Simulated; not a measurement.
Tl4+, 77 electrons, occupied as [Kr] 4d10 4f14 5s2 5p5.75 5d9 6p0.25 (fractional occupations, a model configuration). Method: Dirac Kohn-Sham, LDA (Slater exchange, Perdew-Wang correlation), spin-unpolarised, spherical densities, finite nucleus; open shells fill j = l - 1/2 first; Fermi nuclear charge, rms radius 5.4759 fm; computed with a radial shooting solver on a logarithmic mesh with Libxc functionals.

Unscreened Slater integrals over Kohn-Sham orbitals (hartree). Large and small components are both included. Empty in this configuration: 6s1/2.

| integral | value |
|---|---|
| F0(6p1/2,6p1/2) | 0.38947 |
| F0(6p1/2,5d5/2) | 0.46284 |
| G3(6p1/2,5d5/2) | 0.071099 |
| F0(6p1/2,5d3/2) | 0.46524 |
| G1(6p1/2,5d3/2) | 0.078480 |
| F0(6p1/2,5p3/2) | 0.47994 |
| G2(6p1/2,5p3/2) | 0.034998 |
| F0(6p1/2,6s1/2) | 0.41138 |
| G1(6p1/2,6s1/2) | 0.28020 |
| F0(5d5/2,5d5/2) | 0.68941 |
| F2(5d5/2,5d5/2) | 0.36275 |
| F4(5d5/2,5d5/2) | 0.24283 |
| F0(5d5/2,5d3/2) | 0.69959 |
| F2(5d5/2,5d3/2) | 0.36772 |
| G2(5d5/2,5d3/2) | 0.36715 |
| G4(5d5/2,5d3/2) | 0.24586 |
| F0(5d5/2,5p3/2) | 0.76494 |
| F2(5d5/2,5p3/2) | 0.38978 |
| G1(5d5/2,5p3/2) | 0.47899 |
| G3(5d5/2,5p3/2) | 0.29829 |
| F0(5d5/2,6s1/2) | 0.50942 |
| G2(5d5/2,6s1/2) | 0.11784 |
| F0(5d3/2,5d3/2) | 0.71035 |
| F2(5d3/2,5d3/2) | 0.37359 |
| F0(5d3/2,5p3/2) | 0.77971 |
| F2(5d3/2,5p3/2) | 0.40172 |
| G1(5d3/2,5p3/2) | 0.50062 |
| G3(5d3/2,5p3/2) | 0.31183 |
| F0(5d3/2,6s1/2) | 0.51265 |
| G2(5d3/2,6s1/2) | 0.10883 |
| F0(5p3/2,5p3/2) | 0.87789 |
| F2(5p3/2,5p3/2) | 0.47338 |
| F0(5p3/2,6s1/2) | 0.53229 |
| G1(5p3/2,6s1/2) | 0.050462 |
| F0(6s1/2,6s1/2) | 0.43926 |

Cost: the run behind this took 0.16 s of wall time on one thread (processor not recorded).
